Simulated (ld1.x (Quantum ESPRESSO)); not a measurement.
**PBE TM semilocal dataset for Fm, scalar-relativistic all-electron reference.**

```
Element                 : Fm (Z = 100)
Generator               : ld1.x (Quantum ESPRESSO) 7.5
Type                    : norm-conserving Troullier–Martins (semilocal form)
Functional              : PBE
Relativity              : scalar-relativistic
Frozen core             : [Xe] 4f14 5d10 6s2
Valence charge          : 20
Reference configuration : 5f12 6p6 6d0 7s1 7p0 (charge +1)
Partial waves           : 6p (bound): rc 2.65 bohr; 6d (bound, empty): rc 2.20 bohr; 5f (bound): rc 1.50 bohr; 7s (bound): rc 3.10 bohr
Local potential         : the s channel
Core correction         : Bessel-smoothed model core inside 1.10 bohr
```

All-electron outer shells of the reference configuration (PBE, scalar-relativistic, ld1.x):

```csv
shell,level (eV),outermost node (bohr),outermost maximum (bohr)
5d,-143.30,0.37,0.68
6s,-66.94,0.66,1.14
6p,-31.75,0.76,1.39
5f,-11.80,0.37,0.82
7s,-9.57,1.50,3.03
6d,-6.22,0.91,2.24
7p,-5.14,1.96,4.29
```

**Question.** Does the generator finish with these settings?

**Answer.** Yes, a potential is produced.

**Question.** Estimate the cutoffs (Ry, on a coarse ladder) from which the occupation-weighted sum of valence levels, in a spherical-Bessel basis at the reference potential, stays within 10 and 1 mRy of its value at 400 Ry.

**Answer.** 140 Ry and 230 Ry.

**Question.** Which valence shell sets the plane-wave cutoff?

**Answer.** 5f: its level needs 140 Ry to come within 1 mRy, against 15 Ry for 6p.

Its largest configuration-test error is +170 meV (5f11 6p6 6d0 7s0 7p0). 1 of 7 tests not solved or not reliable. Not counted: 5f12 6p6 6d0 7s0 7p2 (solver errors, printed error -7.7 eV).

Cost: the run behind this needed 2 s on one thread (processor not recorded).
